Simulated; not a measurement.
Results of a calculation; reference values are marked as such.
All-electron atom: the berkelium ion Bk+ in [Rn] 5f(up 5.5, down 3.5) 7s(up 0.5, down 0.5) (fractional occupations, a model configuration). Level of theory: scalar-relativistic Kohn-Sham, LDA (Slater exchange, Perdew-Wang correlation), spin-polarised, spherical densities, finite nucleus; Fermi nuclear charge, rms radius 5.82 fm (estimated from 0.836 A^(1/3) + 0.57 fm) (a radial shooting solver on a logarithmic mesh with Libxc functionals).

Unscreened Slater integrals over Kohn-Sham orbitals (hartree). They are taken over the spin-up orbitals.

integral,value
"F0(7s,7s)",0.25238
"F0(7s,5f)",0.31820
"G3(7s,5f)",0.019821
"F0(7s,6p)",0.30880
"G1(7s,6p)",0.032539
"F0(5f,5f)",0.74824
"F2(5f,5f)",0.36410
"F4(5f,5f)",0.23552
"F6(5f,5f)",0.17216
"F0(5f,6p)",0.60213
"F2(5f,6p)",0.26546
"G2(5f,6p)",0.18014
"G4(5f,6p)",0.13113
"F0(6p,6p)",0.53709
"F2(6p,6p)",0.29216

Derived for the open shells (J is the average intra-shell exchange parameter used in DFT+U). 5f: F4/F2 = 0.647, F6/F2 = 0.473, J = (286 F2 + 195 F4 + 250 F6)/6435 = 0.03001 hartree.

Timing: the calculation behind this needed 0.34 s on one thread (processor not recorded).
